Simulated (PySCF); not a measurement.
**Ionisation energy of At²⁺ by level of theory**

At²⁺ [Xe] 4f14 5d10 6s2 6p3 [6p1/2^2 6p3/2^1, M_J = 3/2] → At³⁺ [Xe] 4f14 5d10 6s2 6p2 [6p1/2^2, M_J = 0], as a difference of total energies. Computed with PySCF 2.14 in x2c-SVPall-2c (7s11p7d2f, 89 functions), with the two-component X2C-1e Hamiltonian. Correlated levels: [Kr] 4d10 4f14 frozen; the 22 highest virtual spinors dropped. "Screened" scales the spin-orbit matrix elements by Boettger's factors to mimic the two-electron term; Breit and QED terms are absent.

```tsv
method	ionisation energy (eV)
GHF (spin-free)	28.217
GMP2 (spin-free)	28.425
GHF (screened spin-orbit)	25.869
GMP2 (screened spin-orbit)	26.090
```

The spin-free rows relax to the high-spin LS determinant and lack the spin-orbit shift.

Errors of the correlated levels include the incompleteness of this basis and the frozen core.

The labels give the starting determinants; with spin-orbit coupling the two ends relaxed to ⟨J²⟩ = 3.76, ⟨L²⟩ = 1.49, ⟨S²⟩ = 2.57 and ⟨J²⟩ = 0.00, ⟨L²⟩ = 1.52, ⟨S²⟩ = 1.52.

Q: Which method comes closest to the reference value, and which is furthest?

A: The reference is 26.58 ± 0.05 eV (semi-empirical (NIST evaluation); NIST Atomic Spectra Database, ionization energies). Closest: GMP2 (screened spin-orbit) (error -0.490 eV); furthest: GMP2 (spin-free) (error 1.845 eV).
